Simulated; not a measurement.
Geometry (Å), basis def2-SVPD:
```xyz
2

Li     0.00000     0.00000    -1.71439
Cl     0.00000     0.00000     0.30254
```

Output of a run of the program:

```
Functional definition: HF
integrals: 0.01 GiB planned
412 factors; integrals over basis functions are off by at most 2.6e-4 eV
mean field: 0.08 GiB planned
mean field evaluation 1: about -12695.0439 eV, gradient 1.2e1 eV
mean field evaluation 2: about -12695.0753 eV, gradient 1.2e1 eV
mean field evaluation 4: about -12695.8063 eV, gradient 6.2e-1 eV
mean field evaluation 8: about -12695.8155 eV, gradient 3.3e-3 eV
mean field evaluation 16: about -12695.8116 eV, gradient 6.8e-1 eV
mean field evaluation 32: about -12695.0401 eV, gradient 2.7e-3 eV
mean field evaluation 64: about -12695.0373 eV, gradient 4.7e-1 eV
mean field evaluation 96: about -12695.0390 eV, gradient 2.9e-1 eV
mean field evaluation 128: about -12694.9858 eV, gradient 9.2e0 eV
mean field -12695.81549164 eV, -466.5626137850 hartree, gradient 2.5e-6 eV, S^2 0.756973; 9 other end points of the search recorded, 0 dependent functions left out
determinant -12695.81549164 eV, -466.5626137850 hartree, with singles and doubles -12699.53133086 eV, -466.6991683576 hartree
determinant -12695.04011509 eV, -466.5341192222 hartree, with singles and doubles -12698.80104756 eV, -466.6723309415 hartree
6 core orbitals not correlated
reference -12695.81549164 eV, -466.5626137850 hartree; 4, 3 occupied and 29, 30 virtual orbitals, 412 factors
second order -3.23868529 eV of doubles, -0.00000000 eV of singles
coupled cluster: 0.08 GiB planned
cycle   1  -3.71664382 eV  change   -7.7e-2 eV  update   1.2e-2
cycle   2  -3.72184746 eV  change   -5.2e-3 eV  update   3.4e-3
cycle   3  -3.72299272 eV  change   -1.1e-3 eV  update   1.3e-3
cycle   4  -3.72310630 eV  change   -1.1e-4 eV  update   3.3e-4
cycle   5  -3.72311237 eV  change   -6.1e-6 eV  update   1.2e-4
cycle   6  -3.72312885 eV  change   -1.6e-5 eV  update   4.2e-5
cycle   7  -3.72313144 eV  change   -2.6e-6 eV  update   1.2e-5
cycle   8  -3.72312987 eV  change    1.6e-6 eV  update   3.9e-6
perturbative correction -0.05512195 eV, -0.0020256943 hartree
Total energy: -12699.59374346 eV, -466.7014619782 hartree
```

Q: Write an input that produces this run.

A: This is not unique; one that fits is 
Input:
```yaml
crystal:
  periodic: [false, false, false]
  atoms:
    - {symbol: Li, position_ang: [-0.00000000, -0.00000000, -1.71438741]}
    - {symbol: Cl, position_ang: [0.00000000, 0.00000000, 0.30253895]}
basis:
  gaussian:
    orbitals: def2-SVPD
total_charge: 1
magnetization: {spin_polarized: true, initial_magnetization: 1}
correlation: {method: ccsd_t, electrons: outside_noble_gas}
```
